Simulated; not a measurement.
Es3+, configuration [Rn] 5f9 6f1 (not the ground configuration). Method: scalar-relativistic Kohn-Sham, r2SCAN, spin-polarised, spherical densities, finite nucleus; open shells are filled with parallel spins first (spin-orbit coupling, left out, can overturn this in heavy ions); meta-GGA in the generalised Kohn-Sham scheme; Fermi nuclear charge, rms radius 5.85 fm (estimated from 0.836 A^(1/3) + 0.57 fm); computed with a radial shooting solver on a logarithmic mesh with Libxc functionals.

Unscreened Slater integrals over Kohn-Sham orbitals (cm^-1). They are taken over the spin-up orbitals.

| integral | value |
|---|---|
| F0(6f,6f) | 44286 |
| F2(6f,6f) | 24456 |
| F4(6f,6f) | 16415 |
| F6(6f,6f) | 12177 |
| F0(6f,5f) | 56506 |
| F2(6f,5f) | 7348.2 |
| F4(6f,5f) | 2617.4 |
| F6(6f,5f) | 1528.4 |
| G0(6f,5f) | 1676.7 |
| G2(6f,5f) | 1860.8 |
| G4(6f,5f) | 1446.4 |
| G6(6f,5f) | 1132.7 |
| F0(6f,6p) | 55417 |
| F2(6f,6p) | 11646 |
| G2(6f,6p) | 2301.6 |
| G4(6f,6p) | 1758.2 |
| F0(6f,6s) | 55969 |
| G3(6f,6s) | 820.89 |
| F0(5f,5f) | 191040 |
| F2(5f,5f) | 95891 |
| F4(5f,5f) | 62974 |
| F6(5f,5f) | 46372 |
| F0(5f,6p) | 148230 |
| F2(5f,6p) | 64621 |
| G2(5f,6p) | 39391 |
| G4(5f,6p) | 29751 |
| F0(5f,6s) | 170060 |
| G3(5f,6s) | 51171 |
| F0(6p,6p) | 130010 |
| F2(6p,6p) | 71463 |
| F0(6p,6s) | 141440 |
| G1(6p,6s) | 87729 |
| F0(6s,6s) | 158340 |

Derived for the open shells (J is the average intra-shell exchange parameter used in DFT+U). 5f: F4/F2 = 0.657, F6/F2 = 0.484, J = (286 F2 + 195 F4 + 250 F6)/6435 = 7972 cm^-1. 6f: F4/F2 = 0.671, F6/F2 = 0.498, J = (286 F2 + 195 F4 + 250 F6)/6435 = 2057 cm^-1.

Timing: the run behind this took 0.3 s of wall time on one thread (processor not recorded).
